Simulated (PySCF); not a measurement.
Unknowns

- structure optimised with GFN2-xTB
- PBE0/pcSseg-1 with gauge-including orbitals
- program: PySCF
- no relativistic terms, one computed conformer, equivalent nuclei averaged, gas phase

References, each an isolated molecule treated in the same way: TMS for $^{1}$H (σ = 31.72 ppm), $^{13}$C (σ = 186.93 ppm). Splittings of carbon signals by F and P are missing where no couplings were computed. Where no couplings were computed, multiplicities follow the n + 1 count of equivalent neighbours, and m marks all less simple cases (inequivalent or close neighbours, rings, F or P nearby). Shifts are as computed. Against solution values, carbons near 30 ppm lie about +3 ppm off and those near 130 ppm about +5 ppm. Of 1211 compounds with measured shifts, 218 miss one by over three times the rms of a fit or turn the order of signals round; such compounds aren't used in these exercises.

(1) C5H4F3NO. $^{1}$H NMR (600 MHz, computed): δ 1.72 (m, 2H), 1.41 (m, 2H). $^{13}$C{$^{1}$H} NMR (computed): δ 131.8, 122.2, 49.0, 19.9. What is it?

(2) CH12OSi4. $^{1}$H NMR (300 MHz, computed): δ 5.82 (m, 1H), 3.60 (s, 3H), 3.58 (m, 3H), 3.48 (d, 3H), 3.44 (m, 1H), 3.25 (m, 1H). $^{13}$C{$^{1}$H} NMR (computed): δ 55.5 (CH3). What is it?

(3) C4H6F2O. $^{1}$H NMR (400 MHz, computed): δ 1.71 (m, 6H). $^{13}$C{$^{1}$H} NMR (computed): δ 170.8 (C), 93.8 (C), 27.0 (CH3). Identify the compound.

Answers

(1) SMILES N#CC1(OC(F)(F)F)CC1. The formula gives 3 degrees of unsaturation (1 ring in the answer). 4 carbon signals for 5 carbons: some carbons are equivalent by symmetry or fast rotation. Carbon types of the structure: 3 × C, 2 × CH2, which accounts for all hydrogens. δC 131.8: CF3 carbon; 4 electronegative neighbours deshield it. δC 122.2: nitrile carbon; this is the usual window of a C≡N carbon, which has no attached hydrogen. δC 49.0, 19.9: three-membered-ring carbon. δH 1.72, 1.41: hydrogen on a three-membered-ring carbon.

The shifts were computed for this structure.

(2) `InChI=1S/CH12OSi4/c1-2-6(4)5-3/h6H,5H2,1,3-4H3/t6-/m0/s1`. Rings plus π bonds: 0. Carbon types of the structure: 1 × CH3, leaving 9 H on heteroatoms. δC 55.5: methyl carbon bonded to O; pulled downfield by the heteroatom. δH 5.82: hydrogen on a silicon bonded to O, 2 Si. δH 3.60: hydrogen on a methyl carbon bonded to O; its carbon carries O, which withdraws density. δH 3.44, 3.25: hydrogen on a silicon bonded to 2 Si.

The data come from this structure; uniqueness wasn't tested.

(3) SMILES FC(C(C)(C)F)=O. The formula gives 1 degree of unsaturation (no ring in the answer). 3 carbon signals for 4 carbons: some carbons are equivalent by symmetry or fast rotation. Carbon types of the structure: 2 × C, 2 × CH3, which accounts for all hydrogens. δC 170.8: carbonyl carbon. δC 93.8: fully substituted sp3 carbon bonded to F, α to a carbonyl; the inductive effect lowers its shielding. δC 27.0: methyl carbon; saturated and bonded to C and H only. δH 1.71: hydrogen on a methyl carbon.

The data come from this structure; uniqueness wasn't tested.

Time and hardware: 3 timed runs behind this (PBE0/pcSseg-1 NMR shielding; inputs of 13 to 18 atoms) took 30 to 68 s of wall time each, on one thread of Arm Neoverse N1 (where recorded). Some hosts were shared with other jobs, which can slow a run.
